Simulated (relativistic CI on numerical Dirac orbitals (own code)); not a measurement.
Line list: Electric-dipole lines, Mt II

Method of calculation: Dirac-Coulomb-Breit CI, KLI orbitals optimised for each configuration, model QED (radiative potential, 1s self-energy scaled to tabulated hydrogen-like ionisation energies), valence Slater integrals scaled by 0.85, P86 correlation energy added to each configuration (own radial code, finite nucleus).

Configuration list (outside the closed core [Rn] 5f14): 6d6 7s2, 6d7 7s, 6d8, 6d6 7s 7p, 6d7 7p, 6d5 7s2 7p, 6d6 7s 7d, 6d5 7s2 6f, 6d7 7d, 6d7 6f, 6d6 7s 8s, 6d5 7s2 8s, 6d7 8s, 6d5 7s2 8p, 6d6 7s 8p, 6d5 7s2 7d, 6d5 7s2 9s, 6d5 7s2 8d, 6d6 7s 6f, 6d5 7s2 9p, 6d6 7s 9s, 6d5 7s2 7f, 6d6 7s 9p, 6d5 7s2 10p, 6d5 7s2 8f, 6d6 7s 7f. Double excitations out of closed p, d and f shells are left out; levels of such configurations are missing from the list, as are those of other unlisted configurations, and high levels can miss mixing partners.

| λ vac (Å) | Lower | Upper | A (s⁻¹) | log gf | S velocity/length |
| --- | --- | --- | --- | --- | --- |
| 1156.6 | 6d6 7s2 5D_4 [1] | 6d7 7p 3G°_5 [288] | 2.86e+08 | -0.20 | 0.51 |
| 1199.2 | 6d6 7s2 5D_3 [5] | 6d6 7s 7p 3G°_4 [353] | 4.14e+08 | -0.10 | 0.60 |
| 1224.6 | 6d6 7s2 5D_3 [5] | 6d5 7s2 7p 3G°_4 [341] | 4.54e+08 | -0.04 | 0.61 |
| 1226.1 | 6d6 7s2 5D_4 [1] | 6d5 7s2 7p 3F°_4 [251] | 1.45e+09 | 0.47 | 0.60 |
| 1228.6 | 6d6 7s2 5D_3 [5] | 6d6 7s 7p 5F°_3 [337] | 1.74e+09 | 0.44 | 0.56 |
| 1233.0 | 6d6 7s2 5D_4 [1] | 6d6 7s 7p 5F°_4 [244] | 3.90e+08 | -0.10 | 0.52 |
| 1241.6 | 6d6 7s2 5D_4 [1] | 6d5 7s2 7p 5F°_5 [240] | 1.67e+09 | 0.63 | 0.60 |
| 1242.7 | 6d6 7s2 5D_3 [5] | 6d6 7s 7p 3G°_4 [330] | 4.17e+08 | -0.06 | 0.67 |
| 1248.3 | 6d6 7s2 5D_4 [7] | 6d6 7s 7p 5F°_5 [362] | 1.23e+09 | 0.50 | 0.61 |
| 1256.2 | 6d6 7s2 5D_0 [4] | 6d6 7s 7p 3D°_1 [311] | 1.05e+09 | -0.13 | 0.59 |
| 1257.5 | 6d6 7s2 5D_4 [1] | 6d6 7s 7p 3D°_3 [234] | 1.03e+09 | 0.23 | 0.54 |
| 1265.1 | 6d6 7s2 5D_4 [1] | 6d6 7s 7p 3D°_3 [231] | 1.84e+09 | 0.49 | 0.55 |
| 1275.0 | 6d7 7s 5F_5 [3] | 6d7 7p 3G°_5 [288] | 4.98e+08 | 0.13 | 0.67 |
| 1278.5 | 6d6 7s2 3G_5 [12] | 6d6 7s 7p 3H°_6 [398] | 8.45e+08 | 0.43 | 0.70 |
| 1281.3 | 6d6 7s2 5D_4 [1] | 6d5 7s2 7p 3F°_4 [227] | 4.89e+08 | 0.03 | 0.52 |
| 1281.3 | 6d6 7s2 3P_2 [2] | 6d6 7s 7p 3D°_3 [230] | 1.50e+09 | 0.41 | 0.64 |
| 1281.7 | 6d6 7s2 3G_5 [12] | 6d5 7s2 7p 3G°_4 [396] | 5.79e+08 | 0.11 | 0.56 |
| 1282.6 | 6d6 7s2 5D_3 [5] | 6d6 7s 7p 5F°_2 [302] | 1.00e+09 | 0.09 | 0.59 |
| 1291.4 | 6d6 7s2 3P_2 [2] | 6d5 7s2 7p 5P°_2 [226] | 5.21e+08 | -0.19 | 0.64 |
| 1296.5 | 6d6 7s2 5D_4 [1] | 6d6 7s 7p 5D°_4 [218] | 2.55e+08 | -0.24 | 0.55 |
| 1302.2 | 6d6 7s2 3P_2 [2] | 6d6 7s 7p 3P°_1 [219] | 1.10e+09 | -0.08 | 0.53 |
| 1304.9 | 6d7 7s 5F_5 [3] | 6d5 7s2 7p 3F°_4 [274] | 3.06e+08 | -0.15 | 0.59 |
| 1305.3 | 6d6 7s2 3G_5 [12] | 6d6 7s 7p 3I°_6 [378] | 1.09e+09 | 0.56 | 0.66 |
| 1309.5 | 6d6 7s2 5D_4 [7] | 6d6 7s 7p 3G°_4 [330] | 4.88e+08 | 0.05 | 0.62 |
| 1312.7 | 6d6 7s2 5D_4 [1] | 6d6 7s 7p 3D°_3 [211] | 6.50e+08 | 0.07 | 0.53 |
| 1315.4 | 6d6 7s2 5D_4 [1] | 6d5 7s2 7p 3G°_5 [210] | 5.81e+08 | 0.22 | 0.65 |
| 1315.9 | 6d6 7s2 5D_4 [1] | 6d5 7s2 7p 3F°_4 [209] | 2.74e+08 | -0.19 | 0.52 |
| 1331.9 | 6d7 7s 5F_5 [3] | 6d6 7s 7p 3I°_5 [260] | 5.04e+08 | 0.17 | 0.63 |
| 1333.1 | 6d6 7s2 3H_6 [13] | 6d6 7s 7p 3I°_7 [369] | 8.90e+08 | 0.55 | 0.66 |
| 1342.0 | 6d7 7s 5F_5 [3] | 6d7 7p 5G°_6 [256] | 1.25e+09 | 0.64 | 0.81 |
| 1346.8 | 6d6 7s2 5D_3 [5] | 6d5 7s2 7p 3F°_4 [274] | 3.79e+08 | -0.03 | 0.58 |
| 1350.3 | 6d6 7s2 3P_2 [2] | 6d6 7s 7p 7P°_2 [198] | 6.25e+08 | -0.07 | 0.62 |
| 1359.8 | 6d7 7s 5F_4 [8] | 6d6 7s 7p 5G°_5 [315] | 5.45e+08 | 0.22 | 0.74 |
| 1387.9 | 6d7 7s 5F_5 [3] | 6d6 7s 7p 5F°_4 [236] | 5.42e+08 | 0.15 | 0.57 |
| 1389.8 | 6d7 7s 5F_5 [3] | 6d5 7s2 7p 3H°_6 [235] | 2.06e+08 | -0.11 | 0.83 |
| 1410.6 | 6d6 7s2 5D_4 [1] | 6d6 7s 7p 5F°_5 [171] | 2.04e+08 | -0.17 | 0.57 |
| 1431.2 | 6d7 7s 5F_5 [3] | 6d6 7s 7p 5F°_5 [225] | 4.49e+08 | 0.18 | 0.65 |
| 1451.9 | 6d7 7s 5F_5 [3] | 6d6 7s 7p 5F°_5 [214] | 4.03e+08 | 0.15 | 0.71 |
| 1488.3 | 6d6 7s2 5D_4 [7] | 6d5 7s2 7p 3H°_5 [252] | 3.23e+08 | 0.07 | 0.61 |
| 1497.2 | 6d6 7s2 5D_4 [1] | 6d6 7s 7p 7F°_5 [149] | 1.51e+08 | -0.25 | 0.54 |
| 1516.7 | 6d7 7s 5F_5 [3] | 6d6 7s 7p 5D°_4 [194] | 4.39e+08 | 0.13 | 0.64 |
| 1545.8 | 6d7 7s 5F_5 [3] | 6d6 7s 7p 5D°_4 [185] | 2.76e+08 | -0.05 | 0.60 |
| 1557.9 | 6d7 7s 5F_5 [3] | 6d6 7s 7p 5D°_4 [182] | 2.14e+08 | -0.16 | 0.64 |
| 1759.6 | 6d7 7s 5F_5 [3] | 6d6 7s 7p 5F°_5 [139] | 1.78e+08 | -0.04 | 0.50 |
| 1876.6 | 6d7 7s 5F_5 [3] | 6d6 7s 7p 5G°_6 [122] | 1.47e+08 | 0.00 | 0.69 |

Terms are leading LS components. Brackets give the number of a level in order of energy, since labels repeat. The list gives strong lines, with weight on those to low levels, among the lowest 400 of 6787 levels, so that lines to higher ones, which can be the strongest, are missing, and without lines across small gaps between configurations, and without 54 lines that miss the measured interval by over 3.5 %, start from a term whose rates miss tabulated ones by over 60 %, have gauges far apart or, lacking measured levels, span too small a gap for the errors found; lines with a level outside our table were not tested and can miss by more. Levels whose partners in the same complex of configurations lie outside the list can be far off, and so can their lines. Rates are taken at the computed energies, electric ones in the length gauge. A velocity-to-length ratio far from 1 marks an uncertain rate.

For a near-neutral ion this model can misplace configurations by up to about 10,000 cm⁻¹ (more where the count of f electrons changes) and terms by 10 to 25 % of their spread. Rates follow the energies as ν³ (E1, M1) or ν⁵ (E2), so they and the lifetimes can be off by large factors. The fine structure of a lone outer electron comes out too small, for d and f at times inverted, and misplaced configurations move strength between like terms.

LS names give the leading component of a level, which can be under half, so a name can repeat, a term be missing and a line seem to break the LS rules.

Time and hardware: the calculation behind this needed 7.3 s on one thread of Intel Xeon 6975P-C (Granite Rapids). The host was shared with other jobs.
